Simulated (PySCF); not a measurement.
A species of formula C5H14OSi2 has this rotational fingerprint, computed with PBE0-D3(BJ)/def2-SVP geometry optimisation, gas phase (PySCF):

| Property | Result |
| --- | --- |
| Rotational constants | A = 1335, B = 1169, C = 789.9 MHz |
| Dipole components | \|μa\| = 0.07 D, \|μb\| = 0.60 D, \|μc\| = 0.86 D |
| Inertial defect | -170.83 u·Å² |
| κ | 0.39 |

**Question.** Which structure is it? (One computed conformer of each.)
A. `[SiH3:1][CH2:2][C@@H:3]1[CH2:4][O:5][CH2:6][CH2:7][SiH2:8]1` with Si1–C2–C3–C4 -174°, C2–C3–C4–O5 177°, C3–C4–O5–C6 74°, C4–O5–C6–C7 -72°, O5–C6–C7–Si8 54°
B. `[CH3:1][CH2:2][O:3][Si@H:4]([CH3:5])/[CH:6]=[CH:7]\[SiH3:8]` with C1–C2–O3–Si4 171°, C2–O3–Si4–C5 -165°, O3–Si4–C6–C7 33°
C. `[CH2:1]=[CH:2][CH2:3][Si:4]([CH3:5])([CH3:6])[O:7][SiH3:8]` with C1–C2–C3–Si4 -105°, C2–C3–Si4–C5 -57°, C3–Si4–O7–Si8 -30°
D. `[CH2:1]=[C:2]([CH3:3])[Si@@:4]([OH:5])([SiH3:6])[CH2:7][CH3:8]` with C1–C2–Si4–O5 -11°, C2–Si4–O5–H -62°, C2–Si4–C7–C8 177°

**Answer.** B. It is CCO[Si@H](C)/C=C\[SiH3], an asymmetric top, point group C1. The candidates at the same level (rigid rotor, commonest isotopes):

| SMILES | A (MHz) | B (MHz) | C (MHz) | μa (D) | μb (D) | μc (D) | Δ (u·Å²) | point group | rotor |
| --- | --- | --- | --- | --- | --- | --- | --- | --- | --- |
| CCO[Si@H](C)/C=C\[SiH3] | 1335 | 1169 | 789.9 | 0.07 | 0.60 | 0.86 | -170.83 | C1 | asymmetric top |
| C=CC[Si](C)(C)O[SiH3] | 1414 | 1165 | 821.0 | 1.03 | 0.79 | 0.09 | -175.86 | C1 | asymmetric top |
| [SiH3]C[C@@H]1COCC[SiH2]1 | 2826 | 793.7 | 657.1 | 0.44 | 0.11 | 0.64 | -46.41 | C1 | asymmetric top |
| C=C(C)[Si@@](O)([SiH3])CC | 1448 | 1018 | 890.3 | 0.73 | 2.13 | 0.52 | -277.56 | C1 | asymmetric top |

`C=C(C)[Si@@](O)([SiH3])CC` has B 13 % too low; `C=CC[Si](C)(C)O[SiH3]` has A 6 % too high; `[SiH3]C[C@@H]1COCC[SiH2]1` has A 112 % too high. No structure here is proved a minimum.

Run times: 4 timed runs behind this (PBE0-D3(BJ)/def2-SVP geometry optimisation; inputs of 22 atoms) took 2.6 to 12 min of wall time each, on one thread of Arm Neoverse N1 or Arm Neoverse V1 (where recorded). Some hosts were shared with other jobs.
